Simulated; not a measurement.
## Ligand exchange: C2H5Cl + Sn(CH3)(NH2) → C2H7N + Sn(CH3)Cl

Species: C2H5Cl (chloroethane) `CCCl`, singlet; Sn(CH3)(NH2), singlet; C2H7N (ethanamine) `CCN`, singlet; Sn(CH3)Cl, singlet. The partners trade Cl for NH2: C–Cl and Sn–NH2 bonds give way to C–NH2 and Sn–Cl.

Shapes, held fixed at every level: PBE0-D4/def2-TZVP. Flexible molecules stand in one conformer, not always the lowest. Programs: an electronic-structure code. The zero-point and thermal change to 298 K, harmonic and unscaled (PBE0-D4/def2-TZVP), is +4.8 kJ/mol.

```
                level                    kind  ΔH(298 K) (kJ/mol)  less CCSD(T)/def2-TZVPP core time (sum over the molecules)
 r2SCAN-D4/def2-TZVPP                meta-GGA               -69.8                     -4.1                               23 s
  BHLYP-D4/def2-TZVPP           global hybrid               -79.8                    -14.1                               14 s
r2SCAN0-D4/def2-TZVPP           global hybrid               -75.0                     -9.3                               23 s
   wB97X-V/def2-TZVPP  range-separated hybrid               -72.1                     -6.4                               38 s
     CCSD(T)/def2-SVP   coupled cluster or CI               -80.2                    -14.5                               14 s
      CCSD/def2-TZVPP   coupled cluster or CI               -69.9                     -4.2                                  –
   CCSD(T)/def2-TZVPP   coupled cluster or CI               -65.7                      0.0                            3.7 min
```

The highest level, CCSD(T)/def2-TZVPP, gives ΔH(298 K) = -65.7 kJ/mol; the levels span -80.2 to -65.7. The column of differences is taken from that level and isn't an error. No measured value is set beside it here. For atoms past krypton def2 sets carry core potentials with scalar relativity. Outer-core shells of Sn are correlated in most correlated rows, in sets that cover them unevenly. CCSD(T)/def2-TZVPP lies outside the range of all other levels here, so it shouldn't be taken on trust. Core time is wall time times threads, on shared x86 and Arm servers, and rough.

Wall times with 6 to 10 atoms in the input: CCSD(T)/def2-SVP single point (4 runs), 1.1 to 2.8 s each; BHLYP-D4/def2-TZVPP single point (4 runs), 1.1 to 2.1 s each; r2SCAN0-D4/def2-TZVPP single point (4 runs), 1.7 to 3.7 s each; r2SCAN-D4/def2-TZVPP single point (4 runs), 2 to 3.9 s each; wB97X-V/def2-TZVPP single point (4 runs), 3.1 to 6 s each; CCSD(T)/def2-TZVPP single point (4 runs), 19 to 42 s each; PBE0-D4/def2-TZVP vibrational analysis (4 runs), 33 to 75 s each. They ran on 2 to 4 threads of Arm Neoverse V1 or Arm Neoverse V2 (where recorded). Each time covers all that its run computed. Some hosts were shared, and the program was a development build.
